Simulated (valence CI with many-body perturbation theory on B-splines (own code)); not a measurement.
**E1 transitions of Rg XXIX**

Calculated by relativistic CI+MBPT: five valence electrons over a frozen Dirac-Fock core [Xe] 4f14 5d10, radial functions for each j: 7 s, 7 p, 7 d, 7 f, 4 g, 2 h, with the one-electron correlation potential Σ1 (screened to all orders), the two-electron term Σ2, the three-electron term Σ3, Breit, model QED; selected single and double excitations, second order for the rest (own B-spline code, finite nucleus).

The last digits are not significant, and no measured levels were compared; by estimate large intervals hold to a few tenths of a per cent, small ones and those within an open d or f shell to about a per cent. Core correlation moves these levels by up to 21000 cm⁻¹, and in measured spectra 5 to 20 % of such shifts remained as error; rates that hang on mixing are uncertain with them. Among the levels kept, up to 480 cm⁻¹ of a level comes from second order outside the variational space, and about a tenth of that is noise between levels of different J, which matters for small intervals. The start configuration was taken from a lighter ion of the sequence.

Lines 101 to 149 of 149 in falling wavelength, among levels below 110730 cm⁻¹, chosen from the strongest by gf and those to the six lowest levels. Wavelengths and rates use the calculated energies. Electric multipoles are in the length gauge, E1 and E2 with the static RPA response of the core. Weak lines are less certain than strong ones. Lines between different terms over intervals too small for the method are left out, as are lines whose strength nearly cancels. The highest levels of a list are the least certain.

Levels are named by their leading jj configuration (3d3/2^4 stands for four electrons in 3d with j = 3/2), which in mixed levels can hold well under half, so a name can repeat and another be missing. Letters in brackets count levels of one name in rising energy.

```csv
λ vac (Å),Upper,Lower,A (s⁻¹),log gf,Branch %
2324,(5f5/2^3 5f7/2 6s) J=9/2 [b],(5f5/2^3 6s^2) J=9/2,3.56e+01,-6.54,0.8
2260,(5f5/2^3 5f7/2 6s) J=7/2 [b],(5f5/2^3 6s^2) J=9/2,9.95e+00,-7.21,0.2
2241,(5f5/2^3 5f7/2 6s) J=9/2 [c],(5f5/2^4 5f7/2) J=7/2 [a],5.10e+02,-5.42,15.6
2227,(5f5/2^4 5f7/2) J=1/2,(5f5/2^4 6s) J=3/2,8.67e+02,-5.89,97.6
2226,(5f5/2^3 5f7/2 6s) J=3/2 [d],(5f5/2^4 5f7/2) J=3/2 [a],1.64e+03,-5.31,20.6
2154,(5f5/2^3 6s^2) J=5/2,(5f5/2^4 6s) J=5/2,5.23e+02,-5.66,5.6
2149,(5f5/2^3 5f7/2 6s) J=9/2 [d],(5f5/2^4 5f7/2) J=7/2 [a],7.14e+02,-5.31,38.6
2127,(5f5/2^3 5f7/2 6s) J=11/2 [b],(5f5/2^3 6s^2) J=9/2,1.87e+02,-5.82,13.9
2061,(5f5/2^3 5f7/2 6s) J=3/2 [d],(5f5/2^4 5f7/2) J=5/2 [a],3.17e+02,-6.09,4.0
2050,(5f5/2^2 5f7/2 6s^2) J=9/2,(5f5/2^3 5f7/2 6s) J=9/2 [a],3.76e+03,-4.63,10.5
1961,(5f5/2^4 5f7/2) J=11/2 [b],(5f5/2^3 5f7/2 6s) J=9/2 [a],1.09e+03,-5.12,22.6
1957,(5f5/2^3 6s^2) J=5/2,(5f5/2^4 6s) J=3/2,8.70e+03,-4.52,93.8
1956,(5f5/2^2 5f7/2 6s^2) J=9/2,(5f5/2^3 5f7/2 6s) J=11/2 [a],8.63e+02,-5.31,2.4
1875,(5f5/2^4 5f7/2) J=11/2 [b],(5f5/2^3 5f7/2 6s) J=11/2 [a],1.11e+03,-5.15,23.0
1815,(5f5/2^3 5f7/2 6s) J=7/2 [c],(5f5/2^3 6s^2) J=9/2,1.14e+02,-6.35,0.4
1811,(5f5/2^4 5f7/2) J=7/2 [a],(5f5/2^4 6s) J=7/2,4.22e+02,-5.78,8.4
1801,(5f5/2^4 5f7/2) J=7/2 [b],(5f5/2^4 6s) J=5/2,1.04e+01,-7.39,1.1
1774,(5f5/2^3 5f7/2 6s) J=7/2 [a],(5f5/2^5) J=5/2,7.41e+02,-5.55,18.1
1686,(5f5/2^3 5f7/2 6s) J=3/2 [a],(5f5/2^5) J=5/2,1.10e+04,-4.73,88.7
1657,(5f5/2^4 5f7/2) J=5/2 [a],(5f5/2^4 6s) J=7/2,3.36e+01,-7.08,0.9
1624,(5f5/2^4 5f7/2) J=9/2 [a],(5f5/2^4 6s) J=9/2,1.98e+03,-5.11,79.2
1618,(5f5/2^3 5f7/2 6s) J=11/2 [c],(5f5/2^3 6s^2) J=9/2,1.07e+03,-5.30,53.4
1605,(5f5/2^3 5f7/2 6s) J=5/2 [a],(5f5/2^5) J=5/2,4.47e+02,-5.98,20.2
1510,(5f5/2^4 5f7/2) J=11/2 [a],(5f5/2^4 6s) J=9/2,2.33e+02,-6.02,15.9
1483,(5f5/2^3 5f7/2 6s) J=9/2 [c],(5f5/2^3 6s^2) J=9/2,5.67e+02,-5.73,17.3
1474,(5f5/2^3 5f7/2 6s) J=7/2 [b],(5f5/2^5) J=5/2,1.65e+03,-5.37,28.1
1442,(5f5/2^3 5f7/2 6s) J=9/2 [d],(5f5/2^3 6s^2) J=9/2,8.11e+01,-6.60,4.4
1428,(5f5/2^3 5f7/2 6s) J=5/2 [b],(5f5/2^5) J=5/2,3.06e+02,-6.25,12.0
1417,(5f5/2^4 5f7/2) J=5/2 [b],(5f5/2^4 6s) J=5/2,6.15e+00,-7.95,0.0
1395,(5f5/2^4 5f7/2) J=7/2 [b],(5f5/2^4 6s) J=9/2,4.94e+00,-7.94,0.5
1335,(5f5/2^4 5f7/2) J=9/2 [a],(5f5/2^4 6s) J=7/2,1.03e+00,-8.56,0.0
1329,(5f5/2^4 5f7/2) J=5/2 [b],(5f5/2^4 6s) J=3/2,1.57e+04,-4.60,77.5
1318,(5f5/2^3 6s^2) J=5/2,(5f5/2^4 6s) J=7/2,5.26e+00,-8.08,0.1
1306,(5f5/2^2 5f7/2 6s^2) J=11/2,(5f5/2^4 6s) J=9/2,8.65e+02,-5.58,14.0
1299,(5f5/2^4 5f7/2) J=3/2 [b],(5f5/2^4 6s) J=5/2,1.19e+03,-5.92,9.8
1271,(5f5/2^3 5f7/2 6s) J=7/2 [c],(5f5/2^5) J=5/2,2.14e+04,-4.38,80.2
1260,(5f5/2^3 5f7/2 6s) J=3/2 [b],(5f5/2^5) J=5/2,4.40e+01,-7.38,1.0
1241,(5f5/2^4 5f7/2) J=9/2 [b],(5f5/2^4 6s) J=9/2,3.49e+03,-5.09,28.4
1224,(5f5/2^4 5f7/2) J=3/2 [b],(5f5/2^4 6s) J=3/2,5.34e+03,-5.32,44.0
1200,(5f5/2^3 5f7/2 6s) J=5/2 [c],(5f5/2^5) J=5/2,1.49e+05,-3.71,98.1
1188,(5f5/2^3 5f7/2 6s) J=5/2 [d],(5f5/2^5) J=5/2,7.76e+03,-5.01,37.7
1177,(5f5/2^4 5f7/2) J=7/2 [b],(5f5/2^4 6s) J=7/2,8.29e+01,-6.86,9.1
1138,(5f5/2^3 5f7/2 6s) J=3/2 [c],(5f5/2^5) J=5/2,5.35e+04,-4.38,87.6
1092,(5f5/2^2 5f7/2 6s^2) J=9/2,(5f5/2^4 6s) J=9/2,2.53e+04,-4.35,70.9
1066,(5f5/2^4 5f7/2) J=11/2 [b],(5f5/2^4 6s) J=9/2,7.73e+02,-5.80,16.0
1065,(5f5/2^4 5f7/2) J=9/2 [b],(5f5/2^4 6s) J=7/2,7.21e+03,-4.91,58.6
999.7,(5f5/2^4 5f7/2) J=5/2 [b],(5f5/2^4 6s) J=7/2,2.58e+00,-8.63,0.0
999.5,(5f5/2^3 5f7/2 6s) J=3/2 [d],(5f5/2^5) J=5/2,3.60e+03,-5.67,45.1
953.1,(5f5/2^2 5f7/2 6s^2) J=9/2,(5f5/2^4 6s) J=7/2,1.20e+03,-5.79,3.4
```

Timing: the run behind this took 27 min (wall time) on one thread of Arm Neoverse V1. The host was shared with other jobs.
